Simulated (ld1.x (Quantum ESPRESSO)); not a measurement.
## Configuration tests for Pm (TM)

```
Element                 : Pm
Generator               : ld1.x (Quantum ESPRESSO) 7.5
Type                    : norm-conserving Troullier–Martins (Kleinman–Bylander form)
Functional              : PBEsol
Relativity              : fully relativistic
Frozen core             : [Kr] 4d10
Valence charge          : 15
Reference configuration : 4f5 5s2 5p6 5d0 6s2 6p0
Partial waves           : 5s (bound): rc 1.90 bohr; 5p (bound): rc 2.20 bohr; 5d (bound, empty): rc 3.90 bohr; 4f (bound): rc 1.20 bohr
Local potential         : all-electron potential smoothed inside 3.10 bohr (lloc = -2)
Core correction         : Bessel-smoothed model core inside 1.05 bohr
```

Open shells are filled in proportion to 2j + 1 (rel_dist='average').

Occupied shells without a wave of their own: 6s. They enter only through the test configuration that unscreens the potential, and ld1.x also counts them in the model core charge.

Energies are relative to the spin-unpolarised reference configuration 4f5 5s2 5p6 5d0 6s2 6p0; without spin polarisation the order of configurations can differ from experiment.

ld1.x takes every shell without a wave as core, so the model core holds the 6s electrons as well and exchange and correlation see them twice. This cancels in the reference configuration, but the file is broken for other ones, and its errors say nothing about a proper core correction.

| valence configuration | charge | ΔE all-electron (eV) | error AE − PS (meV) |
| --- | --- | --- | --- |
| 4f5 5s2 5p6 5d0 6s1 6p0 | +1 | 5.892 | +259 |
| 4f5 5s2 5p6 5d0 6s0 6p0 | +2 | 16.733 | +311 |
| 4f4 5s2 5p6 5d0 6s0 6p0 | +3 | 39.907 | +248 |
| 4f5 5s2 5p5 5d0 6s2 6p0 | +1 | 27.665 | -80 |
| 4f5 5s2 5p6 5d1 6s0 6p0 | +1 | 7.091 | +360 |
| 4f4 5s2 5p6 5d1 6s1 6p0 | +1 | 8.796 | -163 |
| 4f6 5s2 5p6 5d0 6s0 6p0 | +1 | 8.117 | -1.3 |

A Bessel basis up to 400 Ry misses an occupied level by 0.04 Ry, so cutoffs and ghosts were not judged. The potential misses its own reference levels by up to 0.3 eV.

Timing: the calculation behind this took 3 s (wall time) on one thread (processor not recorded).
